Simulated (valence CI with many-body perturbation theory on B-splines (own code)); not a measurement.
The numbers below are computed, except where a source is named.
## Sensitivity of CI+MBPT for Bk57+

Method: configuration interaction combined with many-body perturbation theory (CI+MBPT): four valence electrons over a frozen Dirac-Fock core [Kr], a basis of 6 s, 6 p, 5 d, 5 f, 1 g functions for each j, with the one-electron correlation potential Σ1, the two-electron term Σ2, the three-electron term Σ3, Breit, model QED; selected CI, second order for the rest, scaled by the run's own slope (own B-spline code, finite nucleus).

The last digits are not significant, and no measured levels were compared; by estimate large intervals hold to a few tenths of a per cent, small ones and those within an open d or f shell to about a per cent. The list stops below the first excitations out of the core. Only levels of the ground parity were solved; by the run's estimate the other parity begins above the list, which can be wrong where configurations are misplaced.

The reference run has the lowest level (4d3/2^4) J=0 and an ionisation energy of 3631.44 eV. Its largest variational space holds 8623 state functions.

Levels are named by their leading jj configuration (3d3/2^4 stands for four electrons in 3d with j = 3/2), which in mixed levels can hold well under half, so a name can repeat and another be missing. Letters in brackets count levels of one name in rising energy.

Changed runs:
A. cutoff of virtual states (hartree) 18818 → 12420
B. selection threshold (hartree) 2e-08 → 1e-05; three-electron term on → off
C. hole-hole ladder in Σ2 on → off
D. scale of Σ2 1 → -1 (bad on purpose)

Excitation energies of the reference run in cm⁻¹, and shifts in cm⁻¹:

```
                    Level  Reference         A      B      C      D
      (4d3/2^3 4d5/2) J=1     573422      -2.9   -633  -2787  -2645
      (4d3/2^3 4d5/2) J=4     632381      -2.9   +285  -3956  +4258
      (4d3/2^3 4d5/2) J=2     648526      -2.9   +4.7  -1864  +2453
      (4d3/2^3 4d5/2) J=3     661839      -2.9   +379  -2597  +4798
(4d3/2^2 4d5/2^2) J=2 [a]    1185390      -5.8   -611  -4138  -3852
(4d3/2^2 4d5/2^2) J=0 [a]    1188140      -5.8   +147  -2713  -6559
(4d3/2^2 4d5/2^2) J=4 [a]    1204920      -5.8   -343  -5742   -331
(4d3/2^2 4d5/2^2) J=3 [a]    1211350      -5.8   -2.4  -4971   -354
    (4d3/2^2 4d5/2^2) J=5    1230570      -5.8   +174  -6993  +4286
    (4d3/2^2 4d5/2^2) J=6    1247430      -5.8    +96  -8194  +7372
    (4d3/2^2 4d5/2^2) J=1    1253940      -5.8   +242  -2515   -363
(4d3/2^2 4d5/2^2) J=3 [b]    1264760      -5.8   +433  -3587  +2928
   Ionisation energy (eV)    3631.44  -0.00081  +0.05  -0.65  -5.57
```

Run times: 5 timed runs behind this took 22 to 25 s of wall time each (median 24 s), on one thread of Intel Xeon 6975P-C (Granite Rapids). The hosts were shared with other jobs, which can slow a run.
